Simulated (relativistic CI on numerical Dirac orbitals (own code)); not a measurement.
## Electric-dipole transitions in Fl⁹⁵⁺

Calculated at this level of theory: Dirac-Coulomb-Breit CI, separate exchange-only KLI orbitals for each configuration, QED by a radiative potential, unscaled Slater integrals (own radial code, finite nucleus).

Configurations in the expansion (outside the closed core [Ne]): 3s²3p⁶3d, 3s²3p⁵3d², 3s3p⁶3d², 3s²3p⁶4s, 3s²3p⁶4p, 3s²3p⁶4d, 3s²3p⁵3d4s, 3s²3p⁶4f, 3s²3p⁵3d4p, 3p⁶3d³, 3p⁵3d⁴, 3p⁵3d³4s. Double excitations out of closed p, d and f shells are left out; levels of such configurations are missing from the list, as are those of other unlisted configurations, and high levels can miss mixing partners. These lack a partner that the ground configuration has and come out too high: 3s²3p⁵3d4p.

| λ vac (nm) | Lower | Upper | A (s⁻¹) | log gf | S velocity/length |
| --- | --- | --- | --- | --- | --- |
| 0.16758 | 3s²3p⁶3d ²D3/2 [1] | 3s²3p⁶4f ²F°5/2 [111] | 1.41e+15 | 0.55 | 0.97 |
| 0.17914 | 3s²3p⁶3d ²D5/2 [7] | 3s²3p⁶4f ²F°7/2 [112] | 1.41e+15 | 0.74 | 0.97 |
| 0.21230 | 3s²3p⁶3d ²D5/2 [7] | 3s²3p⁵3d4s ²D°5/2 [85] | 2.47e+14 | 0.00 | 0.95 |
| 0.21274 | 3s²3p⁶3d ²D3/2 [1] | 3s²3p⁵3d4s ²D°3/2 [72] | 3.10e+14 | -0.08 | 0.96 |
| 0.21286 | 3s²3p⁶3d ²D3/2 [1] | 3s²3p⁵3d4s ²F°5/2 [71] | 1.81e+14 | -0.13 | 0.96 |
| 0.21312 | 3s²3p⁶3d ²D3/2 [1] | 3s²3p⁵3d4s ²P°1/2 [70] | 2.56e+14 | -0.46 | 0.96 |
| 0.21316 | 3s²3p⁶3d ²D3/2 [1] | 3s²3p⁵3d4s ²F°5/2 [69] | 1.46e+14 | -0.23 | 0.96 |
| 0.21334 | 3s²3p⁶3d ²D5/2 [7] | 3s²3p⁵3d4s ²F°7/2 [81] | 2.49e+14 | 0.13 | 0.96 |
| 0.22434 | 3s²3p⁵3d² ²G°7/2 [5] | 3s²3p⁵3d4p ²F5/2 [78] | 1.24e+14 | -0.25 | 0.97 |
| 0.22488 | 3s²3p⁵3d² ²H°11/2 [11] | 3s²3p⁵3d4p ²G9/2 [89] | 1.09e+14 | -0.08 | 0.98 |
| 0.32888 | 3s²3p⁶3d ²D3/2 [1] | 3s²3p⁵3d² ²D°3/2 [34] | 3.27e+14 | 0.33 | 0.94 |
| 0.32932 | 3s²3p⁶3d ²D5/2 [7] | 3s²3p⁵3d² ²P°3/2 [45] | 2.16e+14 | 0.15 | 0.94 |
| 0.32943 | 3s²3p⁶3d ²D3/2 [1] | 3s²3p⁵3d² ²P°1/2 [33] | 1.64e+14 | -0.27 | 0.94 |
| 0.33035 | 3s²3p⁶3d ²D5/2 [7] | 3s²3p⁵3d² ²F°7/2 [44] | 2.03e+14 | 0.42 | 0.94 |
| 0.33099 | 3s²3p⁶3d ²D5/2 [7] | 3s²3p⁵3d² ²D°5/2 [43] | 2.10e+14 | 0.32 | 0.94 |
| 0.33674 | 3s²3p⁶3d ²D3/2 [1] | 3s²3p⁵3d² ⁴G°5/2 [32] | 5.08e+13 | -0.29 | 0.94 |
| 0.33713 | 3s²3p⁵3d² ²G°7/2 [14] | 3s3p⁶3d² ²F5/2 [50] | 1.21e+14 | 0.09 | 0.98 |
| 0.33747 | 3s²3p⁵3d² ²H°11/2 [11] | 3s3p⁶3d² ²G9/2 [49] | 2.21e+14 | 0.58 | 0.98 |
| 0.33759 | 3s²3p⁵3d² ⁴D°5/2 [8] | 3s3p⁶3d² ⁴F5/2 [47] | 6.80e+13 | -0.16 | 0.98 |
| 0.33797 | 3s²3p⁵3d² ⁴D°5/2 [17] | 3s3p⁶3d² ²P3/2 [52] | 1.59e+14 | 0.04 | 0.98 |
| 0.33801 | 3s²3p⁵3d² ⁴F°5/2 [4] | 3s3p⁶3d² ²F5/2 [36] | 9.71e+13 | 0.00 | 0.98 |
| 0.33803 | 3s²3p⁵3d² ²G°7/2 [5] | 3s3p⁶3d² ²F5/2 [36] | 2.44e+14 | 0.40 | 0.98 |
| 0.33823 | 3s²3p⁵3d² ⁴G°11/2 [23] | 3s3p⁶3d² ⁴F9/2 [59] | 2.20e+14 | 0.58 | 0.98 |
| 0.33826 | 3s²3p⁵3d² ²G°7/2 [16] | 3s3p⁶3d² ²G7/2 [51] | 7.12e+13 | -0.01 | 0.98 |
| 0.33828 | 3s²3p⁵3d² ²F°7/2 [26] | 3s3p⁶3d² ²D5/2 [60] | 2.12e+14 | 0.34 | 0.99 |
| 0.33846 | 3s²3p⁵3d² ⁴G°9/2 [9] | 3s3p⁶3d² ⁴F7/2 [46] | 2.17e+14 | 0.47 | 0.98 |
| 0.33861 | 3s²3p⁵3d² ⁴D°3/2 [2] | 3s3p⁶3d² ⁴F3/2 [35] | 1.37e+14 | -0.03 | 0.98 |
| 0.33871 | 3s²3p⁵3d² ⁴F°7/2 [10] | 3s3p⁶3d² ⁴F5/2 [47] | 1.46e+14 | 0.18 | 0.98 |
| 0.33883 | 3s²3p⁵3d² ²P°3/2 [6] | 3s3p⁶3d² ⁴P1/2 [37] | 3.42e+14 | 0.07 | 0.98 |
| 0.33887 | 3s²3p⁵3d² ²G°9/2 [18] | 3s3p⁶3d² ²G7/2 [51] | 9.45e+13 | 0.11 | 0.98 |
| 0.33924 | 3s²3p⁵3d² ⁴F°7/2 [10] | 3s3p⁶3d² ⁴F7/2 [46] | 6.96e+13 | -0.02 | 0.99 |
| 0.33954 | 3s²3p⁵3d² ⁴D°1/2 [3] | 3s3p⁶3d² ⁴F3/2 [35] | 8.97e+13 | -0.21 | 0.99 |
| 0.33968 | 3s²3p⁵3d² ⁴F°5/2 [4] | 3s3p⁶3d² ⁴F3/2 [35] | 1.27e+14 | -0.06 | 0.98 |
| 0.34004 | 3s²3p⁵3d² ⁴F°9/2 [25] | 3s3p⁶3d² ⁴F9/2 [59] | 1.07e+14 | 0.27 | 0.99 |
| 0.34043 | 3s²3p⁵3d² ²F°7/2 [28] | 3s3p⁶3d² ²F7/2 [61] | 1.15e+14 | 0.20 | 1.00 |
| 0.34048 | 3s²3p⁵3d² ²G°9/2 [18] | 3s3p⁶3d² ²G9/2 [49] | 1.04e+14 | 0.26 | 1.00 |
| 0.34301 | 3s²3p⁵3d² ²F°5/2 [21] | 3s3p⁶3d² ²G7/2 [51] | 1.08e+14 | 0.18 | 1.01 |
| 0.87237 | 3s²3p⁵3d4s ⁴D°7/2 [84] | 3s²3p⁵3d4p ⁴F9/2 [122] | 3.76e+13 | 0.63 | 1.01 |
| 0.87337 | 3s²3p⁵3d4s ²F°7/2 [68] | 3s²3p⁵3d4p ²G9/2 [103] | 3.83e+13 | 0.64 | 1.01 |
| 0.87406 | 3s²3p⁵3d4s ⁴F°9/2 [80] | 3s²3p⁵3d4p ⁴G11/2 [113] | 3.82e+13 | 0.72 | 1.01 |
| 1.1110 | 3s²3p⁶3d ²D3/2 [1] | 3s²3p⁵3d² ²P°1/2 [22] | 1.14e+13 | -0.37 | 0.81 |
| 1.1144 | 3s²3p⁶3d ²D5/2 [7] | 3s²3p⁵3d² ²P°3/2 [31] | 1.00e+13 | -0.13 | 0.82 |
| 1.1172 | 3s²3p⁶3d ²D5/2 [7] | 3s²3p⁵3d² ²D°5/2 [30] | 1.29e+13 | 0.16 | 0.83 |
| 1.1207 | 3s²3p⁶3d ²D3/2 [1] | 3s²3p⁵3d² ²F°5/2 [21] | 1.08e+13 | 0.09 | 0.84 |
| 1.1281 | 3s²3p⁶3d ²D3/2 [1] | 3s²3p⁵3d² ²D°3/2 [20] | 1.00e+13 | -0.12 | 0.82 |

Terms are leading LS components. Brackets give the number of a level in order of energy, since labels repeat. The list gives strong lines, with weight on those to low levels, among the lowest 200 of 570 levels, so that lines to higher ones, which can be the strongest, are missing. Levels whose partners in the same complex of configurations lie outside the list can be far off, and so can their lines. Rates are taken at the computed energies, electric ones in the length gauge. A velocity-to-length ratio far from 1 marks an uncertain rate.

At this charge energies of transitions that change n are usually good to better than 1 %, and those within a shell (Δn = 0) to a few per cent.

LS names give the leading component of a level, which can be under half, so a name can repeat, a term be missing and a line seem to break the LS rules.

Time and hardware: the calculation behind this took 0.98 s of wall time on one thread of AMD EPYC 7R43 (Zen 3). The host was shared, so the time is rough.
